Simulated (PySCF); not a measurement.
Trends in electronic spectra. Computed, not measured: TDDFT CAM-B3LYP/def2-SVPD, vertical, gas phase, core orbitals frozen in the response (PySCF 2.14.0, density-fitted response routines). Geometries: GFN2-xTB; one conformer of each isolated species. Triplets are in the Tamm–Dancoff approximation. 'Strongest' means the level of largest summed f among the lowest 8 singlets; it needn't be the same kind of state in each.

Question: Rank by computed lowest singlet excitation energy, lowest first.
A. `C=CC(=O)C(F)=C(F)F`
B. `n1c(Cl)cnnc1[SiH3]`
C. `C=C/C(F)=C(/C)Cl`
D. `O=S(=O)(F)C(F)(F)F`
E. `Cl[C@H]1C=CC[SiH2]1`
F. `O=C1C=C1CC(F)(F)F`
G. `C=C[C@H](F)C(=C)Cl`
H. `FC1OC=C([C@H](C=1)F)F`

Answer: B (3.23 eV), A (3.66 eV), F (4.58 eV), C (5.36 eV), E (6.16 eV), H (6.35 eV), G (6.66 eV), D (8.18 eV).

```csv
SMILES,S1 (eV),T1 (eV),α (au),strongest (eV),HOMO (eV),f (S1),S1 mainly
[SiH3]c1nncc(Cl)n1,3.23,2.53,94.7,5.46,-8.68,0.004,H→L (98%)
C=CC(=O)C(F)=C(F)F,3.66,3.21,68.4,5.21,-9.45,0.000,H-1→L (97%)
O=c1cc1CC(F)(F)F,4.58,4.14,60.4,6.82,-8.67,0.001,H→L (98%)
C=C/C(F)=C(/C)Cl,5.36,3.00,82.0,5.36,-7.96,0.649,H→L (98%)
Cl[C@H]1C=CC[SiH2]1,6.16,4.33,83.8,6.59,-8.83,0.010,H-1→L (55%)
FC1=C[C@H](F)C(F)=CO1,6.35,4.27,60.8,7.93,-9.02,0.052,H→L (90%)
C=C[C@H](F)C(=C)Cl,6.66,4.21,74.4,7.95,-8.96,0.179,H→L (75%)
O=S(=O)(F)C(F)(F)F,8.18,7.56,43.1,9.50,-12.26,0.002,H→L (76%)
```

H and L stand for HOMO and LUMO.

Mean S1 by what the SMILES shows (count): a double or triple bond but no aromatic ring 6.06 eV (6); an aromatic ring 3.90 eV (2).

- `[SiH3]c1nncc(Cl)n1`: Löwdin shares by element: HOMO nitrogen 78%, carbon 7% or more (atoms not listed hold the other 15%); LUMO nitrogen 60%, carbon 16% or more (atoms not listed hold the other 24%).
- `C=CC(=O)C(F)=C(F)F`: Löwdin shares by element: HOMO carbon 53% or more, fluorine 14% or more, oxygen 11% (atoms not listed hold the other 22%); LUMO carbon 50% or more, oxygen 19% (atoms not listed hold the other 31%).
- `O=c1cc1CC(F)(F)F`: Löwdin shares by element: HOMO oxygen 52%, carbon 40% or more; LUMO carbon 78% or more, hydrogen 8% or more.
- `C=C/C(F)=C(/C)Cl`: Löwdin shares by element: HOMO carbon 59% or more, chlorine 15% (atoms not listed hold the other 26%); LUMO carbon 77% or more (atoms not listed hold the other 23%).
- `Cl[C@H]1C=CC[SiH2]1`: Löwdin shares by element: HOMO carbon 65% or more, chlorine 18% (atoms not listed hold the other 17%); LUMO carbon 52% or more, chlorine 26% (atoms not listed hold the other 22%).
- `FC1=C[C@H](F)C(F)=CO1`: Löwdin shares by element: HOMO carbon 48% or more, oxygen 20% (atoms not listed hold the other 32%); LUMO carbon 62% or more, oxygen 8% (atoms not listed hold the other 31%).
- `C=C[C@H](F)C(=C)Cl`: Löwdin shares by element: HOMO carbon 61% or more, chlorine 24%; LUMO carbon 66% or more (atoms not listed hold the other 34%).
- `O=S(=O)(F)C(F)(F)F`: Löwdin shares by element: HOMO oxygen 85%, fluorine 8% or more, sulfur 6%; LUMO sulfur 34%, oxygen 25%, fluorine 24% or more (atoms not listed hold the other 17%).

Time and hardware: 8 timed runs behind this (TDDFT CAM-B3LYP/def2-SVPD; inputs of 8 to 13 atoms) took 25 s to 3 min of wall time each (median 66 s), on one thread of Arm Neoverse V2 or Intel Xeon at 2.5 GHz (where recorded). Some hosts were shared with other jobs.
